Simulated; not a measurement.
Computed with an electronic-structure code on PBE0-D4/def2-TZVP structures; ΔE is electronic, products minus reactants. CCSD(T)/CBS is the MP2 limit (def2-TZVPP, def2-QZVPP) plus CCSD(T) − MP2 in def2-TZVPP, frozen cores. This one scheme is used for every species. Functionals use def2-TZVPP. B3LYP here is the variant with VWN-RPA as its local correlation; programs differ in this. One conformer a species, not always the lowest.

Reaction (ligand exchange at a B–O bond): `O=CBO[SiH3]` + H–F → `O=CBF` + `O[SiH3]`

`O=CBO[SiH3]`:

Z-matrix (Å, degrees):
```
Si
O 1 1.678
H 1 1.480 2 111.0
H 1 1.480 2 111.0 3 -126.6
H 1 1.485 2 103.4 3 116.7
B 2 1.332 1 134.2 3 63.2
C 6 1.614 2 116.4 1 0.0
H 6 1.198 2 120.4 1 -180.0
O 7 1.213 6 118.7 2 0.1
H 7 1.112 6 122.5 2 -179.9
```

H–F:

Cartesian coordinates in Å:
```
F 0.111 -0.443 0.055
H -0.111 0.443 -0.055
```

`O=CBF`:

Cartesian coordinates in Å:
```
O 0.038 -1.429 1.066
C -0.228 -0.301 0.724
B 0.234 0.262 -0.705
F -0.092 1.500 -1.009
H -0.805 0.362 1.410
H 0.853 -0.395 -1.486
```

`O[SiH3]`:

```xyz
6

O    -0.010   -1.257    0.251
Si    0.158    0.336   -0.136
H    -0.826   -1.532    0.669
H    -0.890    0.782   -1.096
H     1.495    0.464   -0.757
H     0.074    1.206    1.069
```

Q: Is it downhill or uphill in electronic energy at CCSD(T)/CBS, and by how much? (Estimate.)

A: The calculation gave: Uphill: ΔE = +0.13 eV.

Q: What do these levels give: PBE0-D4, r2SCANh-D4, CAM-B3LYP-D4, PBE, revPBE, B3LYP, RPA@PBE/def2-TZVPP, HF/def2-SVP, HF/def2-TZVPP, CCSD(T)/def2-TZVPP, HF/CBS(def2), MP2/CBS(def2)? (Estimate.)

A: Computed: PBE0-D4 0.10, r2SCANh-D4 0.08, CAM-B3LYP-D4 0.06, PBE 0.03, revPBE -0.04, B3LYP -0.03, RPA@PBE/def2-TZVPP 0.06, HF/def2-SVP -0.02, HF/def2-TZVPP -0.10, CCSD(T)/def2-TZVPP 0.10, HF/CBS(def2) -0.10, MP2/CBS(def2) 0.16 eV.

Largest T1 diagnostic among the species: 0.015.

Leaving LDA and LC-ωPBE aside and taking each functional with its dispersion term where it has one, the values, not all of them listed here, spread over 0.10 eV, from B2PLYP to revPBE-D4. LDA lies +0.15 eV from PBE without D4. From BLYP to BHLYP (50 % exact exchange), in def2-TZVPP and without D4, ΔE moves by +0.04 eV. In def2-TZVPP, CCSD(T) changes the Hartree–Fock value by +0.20 eV (the triples alone add +0.03 eV) and MP2 changes it by +0.23 eV.

Wall-clock times of runs on species here (2 to 10 atoms): CCSD(T)/def2-SVP single point (4 runs), 0.15 to 3.7 s each; revPBE-D4/def2-TZVPP single point (4 runs), 0.15 to 1.8 s each; CAM-B3LYP-D4/def2-TZVPP single point (4 runs), 0.2 to 2.8 s each; LC-wPBE/def2-TZVPP single point (2 runs), 1.1 to 2.2 s each; CCSD(T)/def2-TZVPP single point (4 runs), 0.25 s to 1.7 min each; PBE0-D4/def2-TZVP vibrational analysis (4 runs), 1.2 s to 1.9 min each. They ran on 2 to 4 threads of Intel Xeon Platinum 8488C (where recorded). Some hosts were shared with other jobs. The program was a development build.
